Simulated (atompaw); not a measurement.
Cutoff test, phosphorus (P), PAW (atompaw)

* Element: phosphorus (P)
* Generator: atompaw 4.2.0.5
* Type: PAW
* Functional: PBE
* Relativity: scalar-relativistic
* Frozen core: [Ne]
* Valence charge: 5
* Reference configuration: 3s2 3p1 (charge +2)
* Partial waves: 3s (bound): rc 1.45 bohr; 3s channel at -1.2 Ry: rc 1.80 bohr; 3p (bound): rc 1.70 bohr; 3p channel at -0.7 Ry: rc 1.80 bohr; 3d channel at 0.05 Ry: rc 1.80 bohr
* Local potential: vpsmatchnc scheme with l = 3 at 0.5 Ry, radius 1.75 bohr
* Core correction: smooth core density matched at 1.35 bohr
* Augmentation charge: sinc compensation charge, radius 1.65 bohr; PAW radius 1.80 bohr; waves and projectors: custom polynom gramschmidtortho

The pseudo-atom Hamiltonian at the reference potential is diagonalised in spherical Bessel functions j_l(qr) that vanish at 20 bohr, with q² up to the cutoff. All-electron valence levels (Ry): 3s -2.4957, 3p -1.7842.

Question: How do the lowest levels (Ry) of each channel move with the cutoff, and are there ghosts?

Answer:

```
cutoff (Ry)     s #1     s #2     p #1     p #2     d #1     f #1  Σ f·Δε (mRy)
          8  -2.4688  -0.7940  -1.7764  -0.6053  -0.8117  -0.2916          61.7
         12  -2.4777  -0.7944  -1.7832  -0.6094  -0.8472  -0.2919          37.1
         18  -2.4894  -0.7947  -1.7835  -0.6096  -0.8654  -0.2920          13.3
         21  -2.4928  -0.7947  -1.7838  -0.6096  -0.8685  -0.2921           6.4
         30  -2.4954  -0.7948  -1.7842  -0.6096  -0.8716  -0.2921           0.7
         40  -2.4955  -0.7949  -1.7842  -0.6096  -0.8723  -0.2921           0.5
        400  -2.4958  -0.7949  -1.7842  -0.6096  -0.8725  -0.2921           0.0
```

Result: no extra level below or beside the all-electron valence levels (s, p, d, f tested); 10 mRy is reached at 21 Ry and 1 mRy at 30 Ry.

Run time: the atompaw run behind this took 1.9 s on one thread (processor not recorded).
